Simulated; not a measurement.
Consider the substitution at a C–N bond: `NC=O` + `O[SiH2][SiH3]` → `O=CO[SiH2][SiH3]` + NH₃.

Calculated with an electronic-structure code (gas phase, PBE0-D4/def2-TZVP geometries, no zero-point term in ΔE). CCSD(T)/CBS is the MP2 limit (def2-TZVPP, def2-QZVPP) plus CCSD(T) − MP2 in def2-TZVPP, frozen cores. This one scheme is used for every species. DFT in def2-TZVPP. Each species was taken in one conformer, which may not be the lowest.

```
           species  PBE0-D4 energy (Eh)
            `NC=O`           -169.78091
   `O[SiH2][SiH3]`           -657.57418
`O=CO[SiH2][SiH3]`           -770.83538
               NH₃            -56.51608
```

**Question.** Work out ΔE.

**Answer.** ΔE = (-770.83538) + (-56.51608) − (-169.78091) − (-657.57418) = 0.00363 Eh = +2.3 kcal/mol. CCSD(T)/CBS gives +0.3 kcal/mol.

**Question.** What do rigid-rotor, harmonic-oscillator terms from PBE0-D4/def2-TZVP frequencies (298.15 K, 1 bar) make of the CCSD(T)/CBS value? (Estimate.)

**Answer.** The program gave: ΔZPE = -0.1 kcal/mol, ΔH = +0.6 kcal/mol, ΔS = -25 J/(mol·K), ΔG = +2.3 kcal/mol.

Largest T1 diagnostic among the species: 0.016.

At CCSD(T), def2-SVP lies −2.2 kcal/mol from the extrapolated value and def2-TZVPP −0.4 kcal/mol. In def2-TZVPP, CCSD(T) changes the Hartree–Fock value by −2.5 kcal/mol (the triples alone add −0.6 kcal/mol) and MP2 changes it by −1.8 kcal/mol.

Wall-clock times of runs on species here (4 to 11 atoms): CCSD(T)/def2-SVP single point (4 runs), 0.25 to 4.9 s each; PBE0-D4/def2-TZVP vibrational analysis (4 runs), 7 s to 2.7 min each. They ran on 2 to 4 threads of various AMD EPYC and Arm Neoverse processors. The hosts were shared, and the program was a development build.
